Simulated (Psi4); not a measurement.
H4InNO (SMILES [NH2][InH][OH]), singlet, at a GFN2-xTB geometry (such geometries of metal compounds can be far from the true shape) (core potentials on In).

Input for Psi4:
```
memory 2 GB

molecule {
0 1
  In   -0.20281689   -0.10237803   -0.17169945
  H    -1.44936227   -0.54566201   -1.24410470
  O     0.53252407    1.69712293   -0.24611722
  H     0.18257317    2.33835959   -0.86143791
  N     0.64608275   -1.10286139    1.38717416
  H     1.49192107   -0.57832100    1.60169974
  H     0.93012362   -2.05480669    1.17583428
}

set basis def2-sv(p)

energy('pbe')
print_variables()
```

Problem. What does this run give for the dipole moment, number of basis functions?

Solution. 
```yaml
dipole_moment: 1.55 D
number_of_basis_functions: 62
```

Problem. Roughly what does it cost on one core?

Solution. about 11 core-seconds (a rough figure).
